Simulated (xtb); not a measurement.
xtb input (GFN2-xTB):

```bash
xtb mol.xyz --gfn 2 --ohess tight --chrg 0 --uhf 1
```
mol.xyz:
```
2

Sr    -0.51381790    -0.50267866    -0.68760868
F      0.46031438     0.49465381     0.67448563
```

Output:

```
-----------------------------------------------------------
     |                   =====================                   |
     |                           x T B                           |
     |                   =====================                   |
     |                         S. Grimme                         |
     |          Mulliken Center for Theoretical Chemistry        |
     |                    University of Bonn                     |
      -----------------------------------------------------------

   xtb is free software: you can redistribute it and/or modify it under
   the terms of the GNU Lesser General Public License as published by
   the Free Software Foundation, either version 3 of the License, or
   (at your option) any later version.

   xtb is distributed in the hope that it will be useful,
   but WITHOUT ANY WARRANTY; without even the implied warranty of
   MERCHANTABILITY or FITNESS FOR A PARTICULAR PURPOSE.  See the
   GNU Lesser General Public License for more details.

   Cite this work as:
   * C. Bannwarth, E. Caldeweyher, S. Ehlert, A. Hansen, P. Pracht,
     J. Seibert, S. Spicher, S. Grimme, WIREs Comput. Mol. Sci., 2020, 11,
     e01493. DOI: 10.1002/wcms.1493

   for GFN2-xTB:
   * C. Bannwarth, S. Ehlert and S. Grimme., J. Chem. Theory Comput., 2019,
     15, 1652-1671. DOI: 10.1021/acs.jctc.8b01176
   for GFN1-xTB:
   * S. Grimme, C. Bannwarth, P. Shushkov, J. Chem. Theory Comput., 2017,
     13, 1989-2009. DOI: 10.1021/acs.jctc.7b00118
   for GFN0-xTB:
   * P. Pracht, E. Caldeweyher, S. Ehlert, S. Grimme, ChemRxiv, 2019, preprint.
     DOI: 10.26434/chemrxiv.8326202.v1
   for GFN-FF:
   * S. Spicher and S. Grimme, Angew. Chem. Int. Ed., 2020, 59, 15665-15673.
     DOI: 10.1002/anie.202004239

   for ALPB and GBSA implicit solvation:
   * S. Ehlert, M. Stahn, S. Spicher, S. Grimme, J. Chem. Theory Comput.,
     2021, 17, 4250-4261. DOI: 10.1021/acs.jctc.1c00471

   for ddCOSMO and CPCM-X implicit solvation:
   * M. Stahn, S. Ehlert, S. Grimme, J. Phys. Chem. A,
     2023, XX, XXXX-XXXX. DOI: 10.1021/acs.jpca.3c04382

   for DFT-D4:
   * E. Caldeweyher, C. Bannwarth and S. Grimme, J. Chem. Phys., 2017,
     147, 034112. DOI: 10.1063/1.4993215
   * E. Caldeweyher, S. Ehlert, A. Hansen, H. Neugebauer, S. Spicher,
     C. Bannwarth and S. Grimme, J. Chem. Phys., 2019, 150, 154122.
     DOI: 10.1063/1.5090222
   * E. Caldeweyher, J.-M. Mewes, S. Ehlert and S. Grimme, Phys. Chem. Chem. Phys.
     2020, 22, 8499-8512. DOI: 10.1039/D0CP00502A

   for sTDA-xTB:
   * S. Grimme and C. Bannwarth, J. Chem. Phys., 2016, 145, 054103.
     DOI: 10.1063/1.4959605

   in the mass-spec context:
   * V. Asgeirsson, C. Bauer and S. Grimme, Chem. Sci., 2017, 8, 4879.
[...]
Topologies differ in total number of bonds
Writing topology from bond orders to xtbtopo.mol

molecular dipole:
                 x           y           z       tot (Debye)
 q only:       -0.825      -0.844      -1.153
   full:       -1.068      -1.093      -1.493       5.432
molecular quadrupole (traceless):
                xx          xy          yy          xz          yz          zz
 q only:        0.063       0.073      -0.043       0.103       0.029      -0.019
  q+dip:       -0.128       0.736      -0.235       1.009       0.934       0.364
   full:        0.140      -0.086      -0.005      -0.115      -0.216      -0.135
Molecule has the following symmetry elements: (Cinf) (sigma)
It seems to be the Cinfv point group

           -------------------------------------------------
          |                Geometry Summary                 |
           -------------------------------------------------

      molecular mass/u    :      106.6150476
   center of mass at/Å    :       -0.3387468      -0.3234337      -0.4428068
  moments of inertia/u·Å² :       -0.8941747E-14   0.5875059E+02   0.5875059E+02
rotational constants/cm⁻¹ :       -0.1885273E+16   0.2869355E+00   0.2869355E+00

 * 1 selected distances

     #   Z          #   Z                                           value/Å
     0   0          0   0                                         0.0000000 (max)

 * 0 distinct bonds (by element types)

   Z      Z             #   av. dist./Å        max./Å        min./Å

           -------------------------------------------------
          |               Frequency Printout                |
           -------------------------------------------------
 vibrational frequencies (cm⁻¹)
eigval :        0.00     0.00     0.00     0.00     0.00   431.32
 reduced masses (amu)
   1: 31.23   2: 31.23   3: 75.39   4: 75.39   5: 75.39   6: 31.23
 IR intensities (km·mol⁻¹)
   1: 20.93   2: 20.97   3:  0.00   4:  0.00   5:  0.00   6:  4.09
 Raman intensities (Ä⁴*amu⁻¹)
   1:  0.00   2:  0.00   3:  0.00   4:  0.00   5:  0.00   6:  0.00
 output can be read by thermo (or use thermo option).
 writing <g98.out> molden fake output.
 recommended (thermochemical) frequency scaling factor: 1.0
           -------------------------------------------------
          |             Thermodynamic Functions             |
           -------------------------------------------------

cin symmetry found (for desy threshold:  0.10E+00) used in thermo

          ...................................................
          :                      SETUP                      :
          :.................................................:
          :  # frequencies                           1      :
          :  # imaginary freq.                       0      :
          :  linear?                              true      :
          :  only rotor calc.                    false      :
          :  symmetry                              cin      :
          :  rotational number                       1      :
          :  scaling factor                  1.0000000      :
          :  rotor cutoff                   50.0000000 cm⁻¹ :
          :  imag. cutoff                  -20.0000000 cm⁻¹ :
          :.................................................:

    mode    ω/cm⁻¹     T·S(HO)/kcal·mol⁻¹    T·S(FR)/kcal·mol⁻¹   T·S(vib)
   ------------------------------------------------------------------------
   ------------------------------------------------------------------------

   temp. (K)  partition function   enthalpy   heat capacity  entropy
                                   cal/mol     cal/K/mol   cal/K/mol   J/K/mol
 298.15  VIB   1.14                  175.782      1.402      0.854
         ROT   722.                  592.502      1.987     15.068
         INT   825.                  768.283      3.389     15.922
         TR   0.107E+28             1481.254      4.968     39.891
         TOT                        2249.5371     8.3574    55.8133   233.5229

       T/K    H(0)-H(T)+PV         H(T)/Eh          T*S/Eh         G(T)/Eh
   ------------------------------------------------------------------------
    298.15    0.358487E-02    0.456748E-02    0.265187E-01   -0.219512E-01
   ------------------------------------------------------------------------

         :::::::::::::::::::::::::::::::::::::::::::::::::::::
         ::                  THERMODYNAMIC                  ::
         :::::::::::::::::::::::::::::::::::::::::::::::::::::
         :: total free energy          -5.304802619293 Eh   ::
         ::.................................................::
         :: total energy               -5.282851394933 Eh   ::
         :: zero point energy           0.000982615081 Eh   ::
         :: G(RRHO) w/o ZPVE           -0.022933839441 Eh   ::
Note: The following floating-point exceptions are signalling: IEEE_UNDERFLOW_FLAG IEEE_DENORMAL
normal termination of xtb
         :: G(RRHO) contrib.           -0.021951224360 Eh   ::
         :::::::::::::::::::::::::::::::::::::::::::::::::::::

optimized geometry written to: xtbopt.xyz

           -------------------------------------------------
          | TOTAL ENERGY               -5.282851394933 Eh   |
          | TOTAL ENTHALPY             -5.278283914330 Eh   |
          | TOTAL FREE ENERGY          -5.304802619293 Eh   |
          | GRADIENT NORM               0.000000215387 Eh/α |
          | HOMO-LUMO GAP               4.535335197744 eV   |
           -------------------------------------------------

------------------------------------------------------------------------
------------------------------------------------------------------------
 total:
 SCF:
 ANC optimizer:
 analytical hessian:
```
